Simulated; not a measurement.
At3+, configuration [Xe] 4f12 5d10 6s1 6p5 (not the ground configuration). All-electron calculation, non-relativistic Kohn-Sham, PBE, spin-polarised, spherical densities, point nucleus; open shells are filled with parallel spins first (spin-orbit coupling, left out, can overturn this in heavy ions); relativity is left out, which matters for an element this heavy. Program: a radial shooting solver on a logarithmic mesh with Libxc functionals.

Local quantities along the radius. ELF = 1/(1 + alpha^2) is the electron localisation function; alpha = (tau - tau_W)/tau_unif compares the Pauli kinetic energy density with that of the uniform gas (summed over spins); -r V(r) is the screened charge that the Kohn-Sham potential of spin up presents (atomic units); r v_xc is r times the local exchange-correlation potential of spin up (hartree bohr).

r (bohr),ELF,alpha,-r V(r),r v_xc
0.001676,0.999,0.02899,84.16,-0.1501
0.001935,0.999,0.03077,84.03,-0.1660
0.002253,0.999,0.03309,83.86,-0.1848
0.002623,0.999,0.03603,83.67,-0.2059
0.003029,0.998,0.03956,83.45,-0.2279
0.003526,0.998,0.04437,83.20,-0.2533
0.004072,0.997,0.05032,82.91,-0.2794
0.004741,0.997,0.05870,82.57,-0.3089
0.005475,0.995,0.06952,82.19,-0.3383
0.006374,0.993,0.08546,81.74,-0.3704
0.007361,0.989,0.1071,81.25,-0.4011
0.00857,0.981,0.1406,80.66,-0.4328
0.009977,0.964,0.1920,79.98,-0.4626
0.01152,0.933,0.2672,79.25,-0.4878
0.01341,0.867,0.3914,78.39,-0.5101
0.01549,0.754,0.5718,77.46,-0.5269
0.01803,0.585,0.8427,76.36,-0.5404
0.02083,0.433,1.145,75.19,-0.5508
0.02425,0.343,1.385,73.81,-0.5650
0.028,0.341,1.390,72.37,-0.5956
0.0326,0.422,1.170,70.70,-0.6584
0.03795,0.554,0.8964,68.87,-0.7410
0.04383,0.662,0.7140,66.95,-0.8170
0.05102,0.711,0.6375,64.73,-0.8801
0.05892,0.684,0.6797,62.43,-0.9171
0.0686,0.576,0.8578,59.82,-0.9320
0.07922,0.444,1.119,57.16,-0.9341
0.09223,0.380,1.278,54.18,-0.9555
0.1065,0.439,1.131,51.25,-1.032
0.124,0.581,0.8495,48.03,-1.146
0.1444,0.680,0.6858,44.68,-1.230
0.1667,0.662,0.7143,41.41,-1.248
0.1941,0.494,1.013,37.88,-1.205
0.2241,0.320,1.456,34.50,-1.152
0.2609,0.345,1.379,31.00,-1.223
0.3013,0.544,0.9150,27.78,-1.382
0.3508,0.704,0.6479,24.48,-1.502
0.4051,0.717,0.6282,21.55,-1.509
0.4717,0.574,0.8611,18.70,-1.399
0.5491,0.324,1.443,16.12,-1.236
0.6341,0.267,1.658,13.95,-1.163
0.7382,0.485,1.030,11.99,-1.274
0.8526,0.698,0.6584,10.32,-1.349
0.9925,0.714,0.6322,8.755,-1.324
1.146,0.569,0.8700,7.492,-1.214
1.334,0.340,1.392,6.412,-1.081
1.541,0.267,1.659,5.645,-1.026
1.794,0.408,1.205,5.102,-1.081
2.089,0.647,0.7393,4.670,-1.098
2.412,0.743,0.5878,4.312,-1.025
2.808,0.697,0.6593,3.961,-0.8446
3.243,0.517,0.9674,3.708,-0.6670
3.775,0.233,1.817,3.582,-0.5718
4.36,0.058,4.040,3.471,-0.4691
5.076,0.007,11.85,3.303,-0.3031
5.862,0.001,41.99,3.165,-0.1645
6.824,0.000,213.7,3.072,-0.07251

On this mesh the ELF has minima near r = 0.028, 0.092, 0.22, 0.63, 1.5 bohr, which separate the shells, and maxima near 0.051 (0.71), 0.14 (0.68), 0.41 (0.72), 0.99 (0.71), 2.4 (0.74).

Self-consistent cycle (total energy in hartree, residual of the potential): 1: -21242.88152, 1e+01; 2: -21248.95778, 5e+00; 3: -21250.72195, 8e-01; 4: -21250.72681, 2e-01; 5: -21250.73050, 4e-02; 6: -21250.73066, 7e-03; 7: -21250.73067, 2e-03; 8: -21250.73067, 3e-04; 9: -21250.73067, 2e-05; 10: -21250.73067, 8e-06; 11: -21250.73067, 1e-06; 12: -21250.73067, 3e-08; 13: -21250.73067, 2e-08; 14: -21250.73067, 7e-10.

Cost: the calculation behind this took 0.32 s on one thread (processor not recorded).
